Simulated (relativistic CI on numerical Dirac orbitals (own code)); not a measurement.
Bk: sensitivity of the levels to the model

Base calculation: Dirac-Coulomb-Breit CI, orbitals from a KLI potential per configuration, model QED (radiative potential, 1s self-energy scaled to tabulated hydrogen-like ionisation energies), valence Slater integrals scaled by 0.85, P86 correlation energy added to each configuration.

CI space (outside the closed core [Rn]): 5f⁹7s², 5f⁸7s²6d, 5f⁸7s²7p, 5f⁸7s²9s, 5f¹⁰7s, 5f⁸7s²10s, 5f⁸7s8s², 5f¹¹, 5f¹⁰8s. Double excitations out of closed p, d and f shells are left out; levels of such configurations are missing from the list, as are those of other unlisted configurations, and high levels can miss mixing partners.

Variants: (1) Slater integrals left unscaled; (2) no correlation estimate; (3) configuration mixing switched off; (4) QED terms removed. Shifts of the energy above 5f⁸7s²6d ⁸G13/2, in cm⁻¹, for the lowest level and the first level of each name with at least 55 % of one term (blank where a level changes its place among those of its configuration and J or its character, or is not in the variant):

| Level | Base | Δ(1) | Δ(2) | Δ(3) | Δ(4) |
| --- | --- | --- | --- | --- | --- |
| 5f⁸7s²6d ⁸G13/2 | 0.0 | 0.0 | 0.0 | 0.0 | 0.0 |
| 5f⁸7s²6d ⁸G15/2 | 1182.3 | -6.7 | +0.2 | -1.1 | -6.5 |
| 5f⁹7s² ⁶H°15/2 | 1286.9 | +3217.2 | +2547.5 | +112.0 | +215.2 |
| 5f⁸7s²6d ⁸H17/2 | 5628.4 | +811.5 | +0.2 | -0.5 | -7.2 |
| 5f⁸7s²6d ⁸G3/2 | 6550.4 | -131.2 | +0.1 | -0.4 | -26.7 |
| 5f⁸7s²6d ⁸G1/2 | 7141.3 | -105.0 | +0.1 | -0.5 | -27.3 |
| 5f⁹7s² ⁶H°13/2 | 7783.7 | +2992.5 | +2542.7 | +123.5 | +182.4 |
| 5f⁸7s²6d ⁸H13/2 | 8722.0 | +926.6 | +0.2 | -0.7 | -14.2 |
| 5f⁸7s²6d ⁸F1/2 | 9331.3 | +298.9 | -0.3 | +1.6 | -28.6 |
| 5f⁸7s²6d ⁸H3/2 | 12321.8 | +644.2 | +0.2 | -0.4 | -32.0 |

For a near-neutral ion this model can misplace configurations by up to about 10,000 cm⁻¹ (more where the count of f electrons changes) and terms by 10 to 25 % of their spread. Rates follow the energies as ν³ (E1, M1) or ν⁵ (E2), so they and the lifetimes can be off by large factors. The fine structure of a lone outer electron comes out too small, for d and f at times inverted, and misplaced configurations move strength between like terms. The computed lowest level isn't the tabulated ground level, which NIST ASD gives as 5f9 7s2 6H°15/2.

Ionisation energy from the two ground configurations alone: base 5.649 eV; Slater integrals left unscaled 5.615 eV; no correlation estimate 4.905 eV; QED terms removed 5.659 eV. The NIST ASD value (measured) is 6.19785 eV. The gap of more than 2 % comes from missing correlation.

LS names give the leading component of a level, which can be under half, so a name can repeat, a term be missing and a line seem to break the LS rules.

Timing: 5 timed runs behind this took 11 s of wall time each, on one thread of Intel Xeon Platinum 8488C (Sapphire Rapids). The hosts were shared with other jobs, which can slow a run.
